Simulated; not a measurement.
`[SiH3][AlH][PH2]` + `C=N` → `C=[N][AlH][SiH3]` + PH₃ at 500 K and 1 bar (cleavage of the Al–P bond).

Isolated molecules relaxed with PBE0-D4/def2-TZVP; ΔE leaves out vibrations. CCSD(T)/CBS is the MP2 limit (def2-TZVPP, def2-QZVPP) plus CCSD(T) − MP2 in def2-TZVPP, frozen cores. This one scheme is used for every species. One conformer a species, not always the lowest.

```
           species  CCSD(T)/CBS energy (Eh)  H − E (kJ/mol)  S (J/(mol·K))
`[SiH3][AlH][PH2]`               -875.62424           173.6          420.2
             `C=N`                -94.52360           124.2          249.5
`C=[N][AlH][SiH3]`               -627.43666           209.0          423.2
               PH₃               -342.72256            81.5          231.4
```

H − E and S are ideal-gas, rigid-rotor, harmonic terms from PBE0-D4/def2-TZVP, for one conformer and one mirror image of each species. 1 Eh = 2625.50 kJ/mol, R = 8.31446 J/(mol·K).

By hand: ΔE, ΔH, ΔS and ΔG.

ΔE = (-627.43666) + (-342.72256) − (-875.62424) − (-94.52360) = -0.01138 Eh = -29.9 kJ/mol. Δ(H − E) = 209.0 + 81.5 − 173.6 − 124.2 = -7.3, so ΔH = -37.2 kJ/mol. ΔS = 423.2 + 231.4 − 420.2 − 249.5 = -15.1 J/(mol·K). ΔG = -37.2 − 500 × (-15.1)/1000 = -29.7 kJ/mol.

By hand: the equilibrium constant, and the temperature at which ΔG would vanish if ΔH and ΔS stayed fixed.

log₁₀ K = −ΔG/(RT ln 10) = 3.1. ΔG = 0 at ΔH/ΔS = 2464 K, though so small a ΔS makes that figure unsure.

ΔH outweighs TΔS. A doubt of 5 kJ/mol in ΔE shifts log₁₀ K by 0.5 here. Other conformers and mirror images would add mixing entropy, several J/(mol·K) or more a flexible species. Modes under 60 cm⁻¹, often nearly free rotors, make the harmonic entropy too high. These are equilibria of isolated gas molecules and say nothing of rates. Largest T1 diagnostic: 0.015 (customary marks: 0.02 for closed shells, 0.045 for open ones).

Wall-clock times of runs on species here (4 to 10 atoms): PBE0-D4/def2-TZVPP single point (4 runs), 0.65 to 3.5 s each; CCSD(T)/def2-QZVPP single point (2 runs), 10 to 21 s each; MP2/def2-QZVPP single point (2 runs), 19 to 20 s each; CCSD(T)/def2-TZVPP single point (4 runs), 1 to 43 s each; PBE0-D4/def2-TZVP relaxation (4 runs), 2.5 s to 3.9 min each; PBE0-D4/def2-TZVP vibrational analysis (4 runs), 8.5 s to 2.1 min each. They ran on 2 threads of Arm Neoverse V1 or Intel Xeon 6975P-C (where recorded). Some hosts were shared, so the times are rough. The program was a development build.
